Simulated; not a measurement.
The numbers below are computed, except where a source is named.
Species: Ca+. Configuration: [Ar] 4s1 (the NIST ground configuration).

Level of theory: scalar-relativistic Kohn-Sham, PW91, spin-polarised, spherical densities, finite nucleus; open shells are filled with parallel spins first; Fermi nuclear charge, rms radius 3.4776 fm (a radial shooting solver on a logarithmic mesh with Libxc functionals).

Energy parts (eV):
part                      energy
total                 -18512.548
kinetic                18638.214
electron-nucleus      -43833.324
Hartree                 7663.941
exchange-correlation    -981.379

Orbitals (lengths in bohr, moments of r in powers of bohr; r(90%) holds 90 % of the orbital's charge):
1s up: occ. 1; eigenvalue (eV) -3957.662; <r^2> 0.007943; r(90%) 0.137; <r^4> 0.0001626; <1/r> 19.74
1s down: occ. 1; eigenvalue (eV) -3957.631; <r^2> 0.007943; r(90%) 0.137; <r^4> 0.0001626; <1/r> 19.74
2s up: occ. 1; eigenvalue (eV) -421.4958; <r^2> 0.1573; r(90%) 0.567; <r^4> 0.04390; <1/r> 4.046
2s down: occ. 1; eigenvalue (eV) -421.4633; <r^2> 0.1572; r(90%) 0.567; <r^4> 0.04390; <1/r> 4.046
2p up: occ. 3; eigenvalue (eV) -342.0070; <r^2> 0.1330; r(90%) 0.541; <r^4> 0.03685; <1/r> 3.950
2p down: occ. 3; eigenvalue (eV) -341.9763; <r^2> 0.1329; r(90%) 0.541; <r^4> 0.03685; <1/r> 3.950
3s up: occ. 1; eigenvalue (eV) -54.0496; <r^2> 1.541; r(90%) 1.73; <r^4> 3.873; <1/r> 1.211
3s down: occ. 1; eigenvalue (eV) -53.9344; <r^2> 1.535; r(90%) 1.73; <r^4> 3.834; <1/r> 1.212
3p up: occ. 3; eigenvalue (eV) -34.9798; <r^2> 1.899; r(90%) 1.96; <r^4> 6.394; <1/r> 1.079
3p down: occ. 3; eigenvalue (eV) -34.8282; <r^2> 1.883; r(90%) 1.95; <r^4> 6.252; <1/r> 1.082
3d up: occ. 0; eigenvalue (eV) -8.5747; <r^2> 5.261; r(90%) 3.52; <r^4> 68.88; <1/r> 0.6869
3d down: occ. 0; eigenvalue (eV) -8.1551; <r^2> 4.595; r(90%) 3.27; <r^4> 49.68; <1/r> 0.7137
4s up: occ. 1; eigenvalue (eV) -9.3950; <r^2> 14.44; r(90%) 5.23; <r^4> 320.0; <1/r> 0.3637
4p up: occ. 0; eigenvalue (eV) -6.3001; <r^2> 21.62; r(90%) 6.48; <r^4> 724.8; <1/r> 0.2963

The highest occupied level is 4s up at -9.395 eV. For comparison, the ionisation energy in NIST's Atomic Spectra Database is 11.872 eV (measured). In exact Kohn-Sham theory the highest level is minus the ionisation energy, but local and semilocal functionals leave it too shallow, through self-interaction and a potential that decays too fast; potentials with the right tail come closer. The spin density at the nucleus is 3.049 e/bohr^3 (1s 0.032, 2s 0.003, 3s -0.054, 4s 3.067). The density falls to 0.001 e/bohr^3 at r = 4.29 bohr. The electron density at the nucleus is 6193 e/bohr^3 (large components only). Summed over all electrons, <r^2> = 29.99 bohr^2, which gives a Langevin (diamagnetic) susceptibility term of -23.8 x 10^-6 cm^3/mol. Spin moment in Bohr magnetons: 1.

Run on one thread of a shared host, so times are rough (Intel(R) Xeon(R) Platinum 8375C CPU @ 2.90GHz): 0.21 s of CPU time, 0.22 s wall, 23 iterations on 2314 mesh points.
